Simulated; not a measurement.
All-electron atom: Md44+ in [Kr] 4d10 4f11. All-electron calculation, Dirac Kohn-Sham, PBE, spin-unpolarised, spherical densities, finite nucleus; open shells fill j = l - 1/2 first; Fermi nuclear charge, rms radius 5.89 fm (estimated from 0.836 A^(1/3) + 0.57 fm). Program: a radial shooting solver on a logarithmic mesh with Libxc functionals.

Normalised radial functions P(r) = r R(r) (large component), r in bohr:

```
   r/bohr * 4s1/2, o 4d5/2, + 4f5/2 (the largest magnitude, 2.16, reaches the edge; | marks zero, & curves that meet)
 0.001463                             &     *
 0.002097                             &      *
 0.003006                             &       *
 0.004343                             &       *
 0.006225                             &      *
 0.008923                             &    *
  0.01279                             &o
  0.01833                       *     + o
  0.02628                  *          +   o
  0.03766                  *          |+      o
  0.05398                            *| +          o
  0.07737                             |     +       * o
   0.1109                             |           &   *
   0.1602                        &    |                    +
   0.2297  *    o                     |                        +
   0.3292     o*                      |                    +
   0.4718                 o   *       |         +
   0.6763                           o*| +
   0.9694                             &
```

4s1/2: eigenvalue -3581.3 eV, 3 radial nodes at r = 0.0129, 0.0553, 0.149 bohr, <r> = 0.269 bohr, 90 % of the charge inside 0.384 bohr. 4d5/2: eigenvalue -2592.0 eV, 1 radial node at r = 0.147 bohr, <r> = 0.300 bohr, 90 % of the charge inside 0.439 bohr. 4f5/2: eigenvalue -2208.6 eV, 0 radial nodes, <r> = 0.276 bohr, 90 % of the charge inside 0.417 bohr.

The calculation behind this took 0.1 s of wall time on one thread (processor not recorded).
